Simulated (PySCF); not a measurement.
PySCF was given this input:
```python
from pyscf import gto, scf, dft, solvent

mol = gto.M(
    atom='''
C    -0.026897    0.018984    2.001013
C    -0.009048   -0.040491    0.661147
C     0.007895   -0.424510   -0.533469
C     0.024449    0.236075   -1.865984
H    -0.956310    0.023990    2.571257
H     0.886961    0.030443    2.595752
H    -0.013754    1.346611   -1.850473
H     0.934334   -0.040729   -2.419680
H    -0.829626   -0.100665   -2.473091
''',
    basis='6-31g',
    charge=-1,
    spin=0,
    verbose=4,
)

mf = dft.RKS(mol)
mf.xc = 'b3lyp'
mf = mf.PCM()
mf.with_solvent.method = 'IEF-PCM'
mf.with_solvent.eps = 8.93
mf.kernel()
```

Estimate the nuclear repulsion energy that B3LYP/6-31G, IEF-PCM(dichloromethane) in PySCF returns for this input.

94.2416 Eh

Estimate the HOMO energy that B3LYP/6-31G, IEF-PCM(dichloromethane) returns for this input.

-2.31 eV

Give the Mulliken (on the basis functions themselves) charges in atom order at the level B3LYP/6-31G, IEF-PCM(dichloromethane).

C1 -0.60, C2 -0.05, C3 -0.29, C4 -0.48, H5 0.05, H6 0.05, H7 0.09, H8 0.11, H9 0.11

Predict the total energy from B3LYP/6-31G, IEF-PCM(dichloromethane).

-4227.8626 eV

Estimate the HOMO-LUMO gap that B3LYP/6-31G, IEF-PCM(dichloromethane) returns for this input.

5.56 eV

Estimate the number of basis functions that B3LYP/6-31G, IEF-PCM(dichloromethane) returns for this input.

46
